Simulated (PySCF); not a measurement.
## How methods differ on the ionisation energy of Md(63+)

Md(63+) [Kr] 4d2 (3F) → Md(64+) [Kr] 4d1 (2D), as a difference of total energies. All numbers are calculated (PySCF 2.14, the spin-free X2C one-electron Hamiltonian (Gaussian nucleus), in an uncontracted even-tempered set (18 s from 10 bohr⁻², ratio 2.5; 14 p from 14 bohr⁻², ratio 2.5; 8 d from 14 bohr⁻², ratio 2.5; 4 f from 55 bohr⁻², ratio 2.7; 3 g from 82 bohr⁻², ratio 2.7)). The calculations carry no spin-orbit coupling.

| method | ionisation energy (eV) |
| --- | --- |
| UHF | 4233.6 |
| MN15 | 4234.9 |
| r2SCANh | 4235.3 |

Spin-orbit coupling is strong in these open shells (close to jj coupling). The scalar numbers leave it out and a first-order estimate fails, so it can dominate the gap to the real levels.

Breit and QED terms and the two-electron picture change are absent.

For comparison: 4286 ± 19 eV (theoretical estimate listed by NIST; NIST Atomic Spectra Database, ionization energies).
